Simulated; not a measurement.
C I, configuration [He] 2s2 2p2. Method: Dirac Kohn-Sham, PBE, spin-unpolarised, spherical densities, finite nucleus; open shells are shared between the two j in proportion to 2j + 1; Fermi nuclear charge, rms radius 2.4702 fm; computed with a radial shooting solver on a logarithmic mesh with Libxc functionals.

Radial electron density D(r) = 4 pi r^2 rho(r):

r (bohr)  D(r) (e/bohr)
0.01036          0.1536
0.01149          0.1865
0.01275          0.2261
0.01426          0.2777
0.01583          0.3355
0.01756          0.4045
0.01964          0.4934
0.0218           0.5919
0.02418          0.7080
0.02705          0.8555
0.03002           1.016
0.03331           1.203
0.03725           1.435
0.04134           1.682
0.04587           1.961
0.0513            2.299
0.05692           2.646
0.06316           3.024
0.07065           3.460
0.07839           3.885
0.08698           4.319
0.09729           4.782
0.108             5.191
0.1198            5.561
0.134             5.890
0.1487            6.108
0.165             6.222
0.1845            6.208
0.2047            6.056
0.2272            5.769
0.2541            5.320
0.2819            4.796
0.3128            4.202
0.3499            3.534
0.3883            2.937
0.4308            2.409
0.4819            1.962
0.5347            1.685
0.5933            1.551
0.6636            1.555
0.7364            1.670
0.8171            1.850
0.9139            2.064
1.014             2.233
1.125             2.337
1.259             2.348
1.396             2.256
1.55              2.074
1.733             1.800
1.923             1.505
2.134             1.201
2.387            0.8934
2.648            0.6463
2.939            0.4459
3.287            0.2838
3.647            0.1775
4.047            0.1058
4.527           0.05710
5.023           0.03033
5.573           0.01509
6.234          0.006548
6.917          0.002764

D(r) has 2 maxima, at r = 0.173, 1.20 bohr, and minima at 0.622 bohr, inside which lie 2.13 electrons.

The run behind this took 0.07 s of wall time on one thread (processor not recorded).
